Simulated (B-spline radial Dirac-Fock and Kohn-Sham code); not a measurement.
Level of theory: multi-electron Dirac-Fock with separately optimised hole states, Breit and Lamb-shift corrections added in first order; a radial atomic solver. Correlation and solid-state effects are left out.

**Question.** An atom or ion in its tabulated ground configuration has these computed binding energies (the last is its least bound level). Which is it?

```
level  binding energy (eV)
   M5               5273.4
   N3               2273.3
   N4               1973.2
   N5               1911.1
   N6               1518.5
   N7               1501.7
 O2,3               1150.8
```

**Answer.** Cf³³⁺: Z = 98 with 65 electrons, [Kr] 4d10 4f14 5s2 5p3.

**Question.** An atom or ion in its tabulated ground configuration has these computed binding energies (the last is its least bound level). Which is it?

```
level  binding energy (eV)
    K             135332.9
   M2               6755.1
   M3               5526.5
   M5               4649.9
   N2               2024.3
   O2                717.3
   P1                368.4
```

**Answer.** Cf¹⁸⁺: Z = 98 with 80 electrons, [Xe] 4f14 5d10 6s2. The hydrogen-like estimate √(E/Ry) = 99.7 for the K level lies 1.7 above Z (screening lowers it, relativity raises it); the outermost level, at 368.4 eV, fixes the charge.

**Question.** Identify the element and charge state from the binding energies below (tabulated ground configuration; the least bound level is included).

```csv
level,binding energy (eV)
1s,139055.0
2s,34195.8
2p,30334.6
```

**Answer.** Cm⁸⁸⁺: Z = 96 with 8 electrons, [He] 2s2 2p4. The hydrogen-like estimate √(E/Ry) = 101.1 for the K level lies 5.1 above Z (screening lowers it, relativity raises it); the outermost level, at 30334.6 eV, fixes the charge.

**Question.** An atom or ion in its tabulated ground configuration has these computed binding energies (the last is its least bound level). Which is it?

| level | binding energy (eV) |
| --- | --- |
| L1 | 10607.0 |
| L2 | 10125.8 |
| L3 | 9277.9 |
| M1 | 3297.6 |
| M3 | 2905.8 |
| N2 | 1354.0 |
| N3 | 1299.9 |

**Answer.** Ho³¹⁺: Z = 67 with 36 electrons, [Ar] 3d10 4s2 4p6.

**Question.** Identify the element and charge state from the binding energies below (tabulated ground configuration; the least bound level is included).

| level | binding energy (eV) |
| --- | --- |
| 1s | 40309.3 |
| 2s | 8690.0 |
| 2p1/2 | 8352.0 |
| 2p3/2 | 7961.6 |
| 3s | 3461.4 |
| 3p | 3296.8 |

**Answer.** Ba⁴³⁺: Z = 56 with 13 electrons, [Ne] 3s2 3p1. The hydrogen-like estimate √(E/Ry) = 54.4 for the K level lies 1.6 below Z (screening lowers it, relativity raises it); the outermost level, at 3296.8 eV, fixes the charge.
